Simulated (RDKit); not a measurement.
Torsional profile of SMILES CC(C)(C)C[SiH2][SeH]. Scanned: dihedral C2–C5–Si6–Se7 and dihedral C5–Si6–Se7–H21; all other coordinates were relaxed at GFN2-xTB. Points at φ and −φ are mirror images. Heavy atoms are numbered in the order of the SMILES CC(C)(C)C[SiH2][SeH], hydrogens after them in the order of the atoms that carry them; the mirror image has the same energies with the sign of each dihedral reversed.

Method: UFF // GFN2-xTB (RDKit).

Energy in kJ/mol above the lowest grid point; x is the dihedral C2–C5–Si6–Se7 (°), y the dihedral C5–Si6–Se7–H21 (°).

```
|231489841320|
|341589842331|
|342599942431|
|231499952430|
|221699841320|
|232999941320|
|341999991430|
|231499992320|
|231489961220|
|342599941320|
|342499952431|
|332489851431|
```
Scale: ten equal steps from 0.0 (start of '0') to 20.9 (end of '9'), in the order '0123456789'; x runs from -150 to 180, y from -150 (bottom) to 180 (top).

Values above 21 kJ/mol are shown as the top step.

Question: List the wells on the grid and the pass between the two lowest.

Answer: The seven lowest points that lie below all their neighbours on the grid: x = 180, y = -60 (0.0 kJ/mol); x = 180, y = 60 (0.0 kJ/mol); x = 180, y = 180 (1.4 kJ/mol); x = -90, y = -60 (2.8 kJ/mol); x = 90, y = 60 (2.8 kJ/mol); x = -90, y = 180 (2.8 kJ/mol); x = 90, y = 180 (2.8 kJ/mol). The lowest path on the grid from the first to the second passes x = 180, y = 0 at 1.9 kJ/mol.
